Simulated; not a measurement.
The lead ion Pb+, configuration [Hg] 6p1.

Method: scalar-relativistic Kohn-Sham, PW91, spin-polarised, spherical densities, point nucleus; open shells are filled with parallel spins first (spin-orbit coupling, left out, can overturn this in heavy ions); computed with a radial shooting solver on a logarithmic mesh with Libxc functionals.

Energy parts (eV):
part                       energy
total                  -568270.92
kinetic                 642539.88
electron-nucleus      -1418413.80
Hartree                 218163.60
exchange-correlation    -10560.59

Orbitals (lengths in bohr, moments of r in powers of bohr):
| orbital | occ. | eigenvalue (eV) | <1/r> |
|---|---|---|---|
| 1s up | 1 | -88153.24 | 101.5 |
| 1s down | 1 | -88153.22 | 101.5 |
| 2s up | 1 | -15773.45 | 23.82 |
| 2s down | 1 | -15773.45 | 23.82 |
| 2p up | 3 | -13528.73 | 20.91 |
| 2p down | 3 | -13528.73 | 20.91 |
| 3s up | 1 | -3792.293 | 8.824 |
| 3s down | 1 | -3792.287 | 8.824 |
| 3p up | 3 | -3148.837 | 7.980 |
| 3p down | 3 | -3148.830 | 7.980 |
| 3d up | 5 | -2493.171 | 7.489 |
| 3d down | 5 | -2493.165 | 7.489 |
| 4s up | 1 | -864.5175 | 3.800 |
| 4s down | 1 | -864.5075 | 3.800 |
| 4p up | 3 | -653.6942 | 3.414 |
| 4p down | 3 | -653.6832 | 3.414 |
| 4d up | 5 | -409.8775 | 3.069 |
| 4d down | 5 | -409.8651 | 3.069 |
| 5s up | 1 | -151.9602 | 1.598 |
| 5s down | 1 | -151.9330 | 1.598 |
| 4f up | 7 | -140.6949 | 2.675 |
| 4f down | 7 | -140.6806 | 2.675 |
| 5p up | 3 | -93.5997 | 1.366 |
| 5p down | 3 | -93.5705 | 1.366 |
| 5d up | 5 | -28.9448 | 1.008 |
| 5d down | 5 | -28.8117 | 1.012 |
| 6s up | 1 | -19.6112 | 0.5668 |
| 6s down | 1 | -18.9600 | 0.5716 |
| 6p up | 1 | -10.2651 | 0.4184 |
| 6p down | 0 | -9.5139 | 0.4171 |
| 7s up | 0 | -4.7212 | 0.2159 |

The highest occupied level is 6p up at -10.265 eV. Summed over all electrons, <r^2> = 57.07 bohr^2, which gives a Langevin (diamagnetic) susceptibility term of -45.2 x 10^-6 cm^3/mol.

Timing: the run behind this took 0.52 s (wall time) on one thread (processor not recorded).
